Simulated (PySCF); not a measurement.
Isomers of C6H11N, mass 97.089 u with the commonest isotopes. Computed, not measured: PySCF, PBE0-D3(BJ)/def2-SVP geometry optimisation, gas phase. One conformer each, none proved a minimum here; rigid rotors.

Problem. Order these by rotational constant B, smallest first.
A. `[NH:1]=[C:2]1[CH2:3][CH2:4][CH2:5][CH2:6][CH2:7]1` with N1–C2–C3–C4 -128°, C2–C3–C4–C5 -53°, C3–C4–C5–C6 56°, C4–C5–C6–C7 -56°
B. `[CH2:1]=[CH:2][CH2:3][N:4]=[C:5]([CH3:6])[CH3:7]` with C1–C2–C3–N4 138°, C2–C3–N4–C5 -152°
C. `[CH3:1][CH2:2][C:3]([CH3:4])([CH3:5])[C:6]#[N:7]` with C1–C2–C3–C4 -177°
D. `[CH2:1]=[CH:2][N:3]1[CH2:4][CH2:5][CH2:6][CH2:7]1` with C1–C2–N3–C4 1°, C2–N3–C4–C5 172°, N3–C4–C5–C6 29°, C4–C5–C6–C7 -38°, C5–C6–C7–N3 32°
E. `C1C[C@H]2CC[C@@H]1N2`
F. `[CH2:1]=[N:2][CH:3]1[CH2:4][CH2:5][CH2:6][CH2:7]1` with C1–N2–C3–C4 119°, N2–C3–C4–C5 138°, C3–C4–C5–C6 -38°, C4–C5–C6–C7 42°, C5–C6–C7–C3 -30°
G. `[CH2:1]=[C:2](/[CH:3]=[CH:4]\[CH3:5])[CH2:6][NH2:7]` with C1–C2–C3–C4 -173°, C1–C2–C6–N7 -9°, C2–C6–N7–H 173° and -69°

Solution. B (1240 MHz), G (1727 MHz), F (1833 MHz), D (1926 MHz), C (2426 MHz), A (2504 MHz), E (3285 MHz).

Problem. Order these by rotational constant A, smallest first.
A. `[CH2:1]=[CH:2][CH2:3][N:4]=[C:5]([CH3:6])[CH3:7]` with C1–C2–C3–N4 138°, C2–C3–N4–C5 -152°
B. `[CH2:1]=[CH:2][N:3]1[CH2:4][CH2:5][CH2:6][CH2:7]1` with C1–C2–N3–C4 1°, C2–N3–C4–C5 172°, N3–C4–C5–C6 29°, C4–C5–C6–C7 -38°, C5–C6–C7–N3 32°
C. `[CH2:1]=[N:2][CH:3]1[CH2:4][CH2:5][CH2:6][CH2:7]1` with C1–N2–C3–C4 119°, N2–C3–C4–C5 138°, C3–C4–C5–C6 -38°, C4–C5–C6–C7 42°, C5–C6–C7–C3 -30°
D. `[CH3:1][CH2:2][C:3]([CH3:4])([CH3:5])[C:6]#[N:7]` with C1–C2–C3–C4 -177°
E. `[NH:1]=[C:2]1[CH2:3][CH2:4][CH2:5][CH2:6][CH2:7]1` with N1–C2–C3–C4 -128°, C2–C3–C4–C5 -53°, C3–C4–C5–C6 56°, C4–C5–C6–C7 -56°
F. `N1[C@H]2CC[C@@H]1CC2`

Solution. D (2790 MHz), F (3861 MHz), E (4193 MHz), C (5947 MHz), B (6071 MHz), A (6270 MHz).

Problem. Order these by radius of gyration √(Σ m r²/M), largest first.
A. `[CH2:1]=[C:2](/[CH:3]=[CH:4]\[CH3:5])[CH2:6][NH2:7]` with C1–C2–C3–C4 -173°, C1–C2–C6–N7 -9°, C2–C6–N7–H 173° and -69°
B. `[CH2:1]=[N:2][CH:3]1[CH2:4][CH2:5][CH2:6][CH2:7]1` with C1–N2–C3–C4 119°, N2–C3–C4–C5 138°, C3–C4–C5–C6 -38°, C4–C5–C6–C7 42°, C5–C6–C7–C3 -30°
C. `[CH3:1][CH2:2][C:3]([CH3:4])([CH3:5])[C:6]#[N:7]` with C1–C2–C3–C4 -177° (2,2-dimethylbutanenitrile)
D. `C1C[C@H]2CC[C@@H]1N2`
E. `[CH2:1]=[CH:2][CH2:3][N:4]=[C:5]([CH3:6])[CH3:7]` with C1–C2–C3–N4 138°, C2–C3–N4–C5 -152°
F. `[NH:1]=[C:2]1[CH2:3][CH2:4][CH2:5][CH2:6][CH2:7]1` with N1–C2–C3–C4 -128°, C2–C3–C4–C5 -53°, C3–C4–C5–C6 56°, C4–C5–C6–C7 -56°

Solution. E (2.206 Å), A (2.053 Å), B (1.877 Å), C (1.848 Å), F (1.772 Å), D (1.543 Å).

| SMILES | point group | Ia (u·Å²) | Ib (u·Å²) | Ic (u·Å²) | κ | μa (D) | μb (D) | μc (D) |
| --- | --- | --- | --- | --- | --- | --- | --- | --- |
| N=C1CCCCC1 | – | 120.52 | 201.83 | 287.20 | -0.39 | 1.94 | 1.33 | 0.57 |
| C=C(/C=C\C)CN | C1 | 121.67 | 292.72 | 404.39 | -0.67 | 0.47 | 1.51 | 0.90 |
| C=NC1CCCC1 | C1 | 84.98 | 275.68 | 323.57 | -0.88 | 0.10 | 0.21 | 1.19 |
| CCC(C)(C)C#N | C1 | 181.12 | 208.35 | 273.93 | 0.23 | 2.13 | 3.23 | 0.00 |
| C=CCN=C(C)C | C1 | 80.60 | 407.59 | 456.59 | -0.95 | 1.19 | 1.67 | 0.01 |
| C1C[C@H]2CC[C@@H]1N2 | Cs | 130.91 | 153.83 | 177.69 | -0.13 | 0.97 | 0.00 | 0.50 |
| C=CN1CCCC1 | C1 | 83.24 | 262.39 | 327.89 | -0.83 | 2.07 | 0.38 | 0.04 |

Time and hardware: 7 timed runs behind this (PBE0-D3(BJ)/def2-SVP geometry optimisation; inputs of 18 atoms) took 27 s to 2 min of wall time each (median 48 s), on one thread of Arm Neoverse V1 (where recorded). Some hosts were shared with other jobs.
